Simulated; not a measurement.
`CC[N](C)[GaH2]` + `CCO` → `CC[O][GaH2]` + `CCNC`  (ligand exchange at a Ga–N bond)

Calculated with an electronic-structure code (gas phase, PBE0-D4/def2-TZVP geometries, no zero-point term in ΔE). CBS: MP2 limit from def2 TZ/QZ plus the TZ coupled-cluster correction, frozen cores. Functionals use def2-TZVPP. For Ga outer-core shells are correlated without core-valence functions, which leaves a few kJ/mol of doubt a bond. Scalar relativity is left out up to krypton. One conformer a species, not always the lowest.

`CC[N](C)[GaH2]`:

Cartesian coordinates in Å:
```
C 1.656 0.914 -0.440
C 0.307 0.401 -0.887
N -0.458 -0.259 0.144
C -1.733 -0.719 -0.353
Ga 0.007 -0.543 1.886
H 2.295 0.103 -0.080
H 1.561 1.647 0.365
H 2.165 1.397 -1.276
H 0.447 -0.291 -1.733
H -0.282 1.241 -1.291
H -2.300 -1.217 0.436
H -2.341 0.114 -0.733
H -1.608 -1.432 -1.181
H 1.378 -0.055 2.443
H -1.094 -1.301 2.699
```

`CCO`:

Z-matrix (Å, degrees):
```
C
C 1 1.513
H 1 1.092 2 110.6
H 1 1.093 2 110.8 3 120.4
H 1 1.095 2 111.1 3 -120.1
O 2 1.413 1 112.9 3 56.8
H 2 1.099 1 110.2 3 -178.8
H 2 1.093 1 110.3 3 -60.9
H 6 0.961 2 108.2 1 58.8
```

`CC[O][GaH2]`:

Cartesian coordinates in Å:
```
C 0.693 1.033 -0.371
C 0.283 -0.265 -1.030
O -0.492 -1.126 -0.239
Ga -1.095 -0.972 1.429
H 1.290 1.631 -1.065
H -0.179 1.627 -0.080
H 1.295 0.856 0.524
H -0.282 -0.045 -1.945
H 1.183 -0.811 -1.344
H -0.778 0.299 2.278
H -1.918 -2.227 1.843
```

`CCNC`:

```xyz
13

C    -1.520   -0.800    0.719
C    -0.530   -0.250   -0.285
N     0.553    0.447    0.374
C     1.556    0.937   -0.543
H    -1.919    0.002    1.343
H    -2.351   -1.297    0.216
H    -1.045   -1.534    1.377
H    -1.033    0.465   -0.946
H    -0.168   -1.067   -0.937
H     0.981   -0.168    1.057
H     2.374    1.400    0.013
H     1.982    0.159   -1.201
H     1.118    1.705   -1.186
```

(1) Is it downhill or uphill in electronic energy at CCSD(T)/CBS, and by how much? (Best estimate.)

(2) What do these levels give: PBE0-D4, CAM-B3LYP-D4, B2PLYP, PBE0, RPA@PBE/def2-TZVPP, HF/CBS(def2)? (Estimate.)

Largest T1 diagnostic among the species: 0.014.

Answers

(1) The program gave: Downhill: ΔE = -5.7 kJ/mol.

(2) Computed: PBE0-D4 -9.2, CAM-B3LYP-D4 -14.8, B2PLYP -14.7, PBE0 -12.4, RPA@PBE/def2-TZVPP -7.3, HF/CBS(def2) -30.7 kJ/mol.

In def2-TZVPP, CCSD(T) changes the Hartree–Fock value by +22.2 kJ/mol (the triples alone add +2.9 kJ/mol) and MP2 changes it by +24.1 kJ/mol. The D4 term adds +6.0 kJ/mol with B3LYP and +3.2 kJ/mol with PBE0; it sums over pairs of atoms, weighted by their polarisabilities, and B3LYP, whose exchange is more repulsive, gets the larger term.

B3LYP here is the variant with VWN-RPA as its local correlation; programs differ in this.

Wall times of runs on species here (9 to 15 atoms): PBE0-D4/def2-TZVPP single point (4 runs), 2.2 to 3 s each; CAM-B3LYP-D4/def2-TZVPP single point (4 runs), 2.4 to 3.3 s each; B3LYP-D4/def2-TZVPP single point (4 runs), 2.5 to 4.4 s each; PBE0-D4/def2-TZVP relaxation (4 runs), 14 to 44 s each; PBE0-D4/def2-TZVP vibrational analysis (4 runs), 63 s to 3.1 min each; CCSD(T)/def2-TZVPP single point (4 runs), 30 s to 6.7 min each. They ran on 2 to 4 threads of Intel Xeon 6975P-C (where recorded). Some hosts were shared with other jobs. The program was a development build.
